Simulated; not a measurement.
Species: the gallium ion Ga4+. Configuration: [Ne] 3s2 3p4 3d9 4p2 (not the ground configuration). Calculated with a radial shooting solver on a logarithmic mesh with Libxc functionals: Dirac Kohn-Sham, PBE, spin-unpolarised, spherical densities, finite nucleus; open shells are shared between the two j in proportion to 2j + 1; Fermi nuclear charge, rms radius 3.9973 fm.

Normalised radial functions P(r) = r R(r) (large component), r in bohr:

r           3p3/2    4p1/2    4p3/2
0.005263   0.0090   0.0043   0.0033
0.006853   0.0149   0.0068   0.0055
0.008852   0.0240   0.0106   0.0089
0.01153    0.0389   0.0166   0.0144
0.01501    0.0623   0.0258   0.0231
0.01939    0.0968   0.0393   0.0358
0.02525    0.1494   0.0595   0.0553
0.03287    0.2244   0.0880   0.0830
0.04246    0.3216   0.1244   0.1188
0.05529    0.4450   0.1698   0.1641
0.072      0.5776   0.2172   0.2123
0.093      0.6838   0.2528   0.2499
0.1211     0.7158   0.2575   0.2583
0.1577     0.5999   0.2039   0.2095
0.2037     0.2957   0.0790   0.0892
0.2652    -0.2035  -0.1140  -0.1013
0.3454    -0.7737  -0.3143  -0.3038
0.4461    -1.2032  -0.4218  -0.4188
0.5809    -1.3385  -0.3497  -0.3580
0.7564    -1.1303  -0.0684  -0.0868
0.9771    -0.7426   0.3224   0.3008
1.272     -0.3603   0.6827   0.6667
1.657     -0.1236   0.8347   0.8304
2.14      -0.0290   0.7209   0.7269
2.787     -0.0038   0.4352   0.4446
3.629     -0.0002   0.1749   0.1812
4.687     0.0000   0.0442   0.0465
6.104     0.0000   0.0057   0.0061

3p3/2: eigenvalue -180.01 eV, 1 radial node at r = 0.240 bohr, <r> = 0.655 bohr, 90 % of the charge inside 0.999 bohr. 4p1/2: eigenvalue -47.379 eV, 2 radial nodes at r = 0.229, 0.794 bohr, <r> = 1.87 bohr, 90 % of the charge inside 2.73 bohr. 4p3/2: eigenvalue -46.854 eV, 2 radial nodes at r = 0.233, 0.804 bohr, <r> = 1.89 bohr, 90 % of the charge inside 2.75 bohr.

The run behind this took 0.12 s (wall time) on one thread (processor not recorded).
